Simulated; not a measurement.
Reactions of C₄H₆ClF (`C=CC(C)(F)Cl`).

Isolated molecules relaxed with PBE0-D4/def2-TZVP; ΔE leaves out vibrations. CCSD(T)/CBS is the MP2 limit (def2-TZVPP, def2-QZVPP) plus CCSD(T) − MP2 in def2-TZVPP, frozen cores. This one scheme is used for every species, atoms too. Double bonds are as drawn, so ΔE can hold a change between cis and trans. Functionals use def2-TZVPP. No spin–orbit coupling; open shells (•) take unrestricted orbitals. Spin–orbit coupling would lower the free atoms: a little for C, Cl, F. Each species was taken in one conformer, which may not be the lowest.

| reaction | CCSD(T)/CBS(def2) (kJ/mol) |
| --- | --- |
| `C=CC(C)(F)Cl` + `C=C([SiH3])S` → `C=C([SiH3])SC` + `C=CC(F)Cl` | 27 |
| `C=CC(C)(F)Cl` → `C=C(C)C(F)Cl` | 8 |
| `C=CC(C)(F)Cl` + H–F → `C=CC(F)(F)Cl` + CH₄ | ? |
| `C=CC(C)(F)Cl` + `C=N[SiH2]Cl` → `C/C=N\[SiH2]Cl` + `C=CC(F)Cl` | 5 |
| `C=CC(C)(F)Cl` + H₂ → `C=CC(C)Cl` + H–F | -89 |
| `C=CC(C)(F)Cl` → 4 C• + Cl• + F• + 6 H• | 4797 |
| `C=CC(C)(F)Cl` → `C/C(Cl)=C/CF` | ? |

Q: Fill in the missing values. (Best estimate.)

A: The calculation gave: `C=CC(C)(F)Cl` + H–F → `C=CC(F)(F)Cl` + CH₄: +29.5 kJ/mol; `C=CC(C)(F)Cl` → `C/C(Cl)=C/CF`: +10.9 kJ/mol.

Largest T1 diagnostic: 0.012, for `C=C([SiH3])S`.

Wall-clock times of runs on species here (2 to 12 atoms): CCSD(T)/def2-QZVPP single point (3 runs), 0.15 to 4.8 s each on 2 threads; PBE0-D4/def2-TZVP vibrational analysis (9 runs), 0.15 s to 5.8 min each on 2 to 4 threads. They ran on various AMD EPYC, Arm Neoverse and Intel Xeon processors (where recorded). Some hosts were shared, and the program was a development build.
